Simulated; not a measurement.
Species: Fr0.375+. Configuration: [Xe] 4f14 5d10 6s(up 1, down 0.625) 6p6 7s1 (fractional occupations, a model configuration).

All-electron calculation, scalar-relativistic Kohn-Sham, PBEsol, spin-polarised, spherical densities, finite nucleus; open shells are filled with parallel spins first (spin-orbit coupling, left out, can overturn this in heavy ions); Fermi nuclear charge, rms radius 5.6951 fm. Program: a radial shooting solver on a logarithmic mesh with Libxc functionals.

Energy parts (eV):
total: -659653.64
kinetic: 758705.37
electron-nucleus: -1656185.07
Hartree: 249294.51
exchange-correlation: -11468.45

Orbitals (lengths in bohr, moments of r in powers of bohr):
| orbital | occ. | eigenvalue (eV) | <r> | <r^2> | <1/r> |
|---|---|---|---|---|---|
| 1s up | 1 | -101279.4 | 0.01481 | 0.0003058 | 111.3 |
| 1s down | 1 | -101279.4 | 0.01481 | 0.0003058 | 111.3 |
| 2s up | 1 | -18533.84 | 0.06224 | 0.004602 | 26.20 |
| 2s down | 1 | -18533.83 | 0.06224 | 0.004602 | 26.20 |
| 2p up | 3 | -15677.68 | 0.05720 | 0.004006 | 22.50 |
| 2p down | 3 | -15677.67 | 0.05720 | 0.004006 | 22.50 |
| 3s up | 1 | -4574.906 | 0.1605 | 0.02951 | 9.694 |
| 3s down | 1 | -4574.892 | 0.1605 | 0.02951 | 9.694 |
| 3p up | 3 | -3769.518 | 0.1635 | 0.03104 | 8.637 |
| 3p down | 3 | -3769.504 | 0.1635 | 0.03104 | 8.637 |
| 3d up | 5 | -3007.820 | 0.1484 | 0.02576 | 8.064 |
| 3d down | 5 | -3007.807 | 0.1484 | 0.02576 | 8.064 |
| 4s up | 1 | -1109.481 | 0.3503 | 0.1385 | 4.207 |
| 4s down | 1 | -1109.459 | 0.3503 | 0.1385 | 4.207 |
| 4p up | 3 | -845.7160 | 0.3752 | 0.1598 | 3.747 |
| 4p down | 3 | -845.6917 | 0.3752 | 0.1598 | 3.747 |
| 4d up | 5 | -559.3173 | 0.3915 | 0.1765 | 3.380 |
| 4d down | 5 | -559.2898 | 0.3915 | 0.1765 | 3.380 |
| 4f up | 7 | -248.3480 | 0.3972 | 0.1863 | 3.019 |
| 4f down | 7 | -248.3192 | 0.3972 | 0.1863 | 3.019 |
| 5s up | 1 | -225.6024 | 0.7498 | 0.6287 | 1.842 |
| 5s down | 1 | -225.5512 | 0.7498 | 0.6286 | 1.842 |
| 5p up | 3 | -147.5769 | 0.8474 | 0.8068 | 1.589 |
| 5p down | 3 | -147.5103 | 0.8471 | 0.8062 | 1.590 |
| 5d up | 5 | -61.6523 | 1.033 | 1.219 | 1.273 |
| 5d down | 5 | -61.5184 | 1.032 | 1.217 | 1.274 |
| 6s up | 1 | -32.1782 | 1.749 | 3.429 | 0.7435 |
| 6s down | 0.625 | -31.8547 | 1.749 | 3.427 | 0.7435 |
| 6p up | 3 | -15.5968 | 2.219 | 5.580 | 0.5768 |
| 6p down | 3 | -15.2631 | 2.211 | 5.529 | 0.5782 |
| 7s up | 1 | -4.2898 | 4.863 | 26.60 | 0.2555 |

The highest occupied level is 7s up at -4.290 eV. The electron density at the nucleus is 4.453e+06 e/bohr^3 (large components only). The density falls to 0.001 e/bohr^3 at r = 4.93 bohr.

Timing: the run behind this took 0.32 s of wall time on one thread (processor not recorded).
